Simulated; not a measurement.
Np+, configuration [Rn] 5f3 6d1 7s2 (not the ground configuration).

All-electron calculation, Dirac Kohn-Sham, LDA (Slater exchange, Perdew-Wang correlation), spin-unpolarised, spherical densities, finite nucleus; open shells fill j = l - 1/2 first; Fermi nuclear charge, rms radius 5.7436 fm. Program: a radial shooting solver on a logarithmic mesh with Libxc functionals.

Energy parts (Ry):
part                        energy
total                  -57690.7617
kinetic                 70935.3329
electron-nucleus      -149092.4352
Hartree                 21412.5948
exchange-correlation     -946.2543

Orbitals (lengths in bohr, moments of r in powers of bohr; r(max) is where P^2 peaks):
\begin{tabular}{lrrrr}
orbital & occ. & eigenvalue (Ry) & r(max) & <r^2> \\ \hline
1s1/2 & 2 & -8721.351 & 0.007979 & 0.0002545 \\
2s1/2 & 2 & -1636.565 & 0.04781 & 0.003741 \\
2p1/2 & 2 & -1580.921 & 0.03398 & 0.002567 \\
2p3/2 & 4 & -1284.402 & 0.04304 & 0.003730 \\
3s1/2 & 2 & -415.3185 & 0.1350 & 0.02421 \\
3p1/2 & 2 & -389.5306 & 0.1248 & 0.02169 \\
3p3/2 & 4 & -321.0306 & 0.1428 & 0.02780 \\
3d3/2 & 4 & -279.5031 & 0.1096 & 0.02082 \\
3d5/2 & 6 & -265.6719 & 0.1144 & 0.02245 \\
4s1/2 & 2 & -107.1593 & 0.3002 & 0.1120 \\
4p1/2 & 2 & -95.42341 & 0.2958 & 0.1114 \\
4p3/2 & 4 & -77.44559 & 0.3307 & 0.1389 \\
4d3/2 & 4 & -58.57014 & 0.3182 & 0.1378 \\
4d5/2 & 6 & -55.27238 & 0.3282 & 0.1465 \\
4f5/2 & 6 & -30.43038 & 0.2780 & 0.1392 \\
4f7/2 & 8 & -29.56259 & 0.2824 & 0.1434 \\
5s1/2 & 2 & -24.69937 & 0.6215 & 0.4772 \\
5p1/2 & 2 & -20.07731 & 0.6383 & 0.5165 \\
5p3/2 & 4 & -15.72986 & 0.7107 & 0.6438 \\
5d3/2 & 4 & -8.91241 & 0.7658 & 0.8093 \\
5d5/2 & 6 & -8.26305 & 0.7894 & 0.8633 \\
6s1/2 & 2 & -4.42713 & 1.311 & 2.260 \\
6p1/2 & 2 & -3.04808 & 1.423 & 2.798 \\
6p3/2 & 4 & -2.29546 & 1.612 & 3.664 \\
5f5/2 & 3 & -1.14284 & 0.9997 & 2.079 \\
5f7/2 & 0 & -1.06508 & 1.018 & 2.194 \\
7s1/2 & 2 & -0.79447 & 3.145 & 13.79 \\
6d3/2 & 1 & -0.76535 & 2.144 & 7.951 \\
6d5/2 & 0 & -0.70912 & 2.240 & 8.720 \\
\end{tabular}

The highest occupied level is 6d3/2 at -10.413 eV. The configuration is held as typed, so some empty levels lie below it. The electron density at the nucleus is 6.726e+06 e/bohr^3. The density falls to 0.001 e/bohr^3 at r = 4.93 bohr. Summed over all electrons, <r^2> = 84.39 bohr^2, which gives a Langevin (diamagnetic) susceptibility term of -66.8 x 10^-6 cm^3/mol.

Timing: the run behind this took 0.17 s on one thread (processor not recorded).
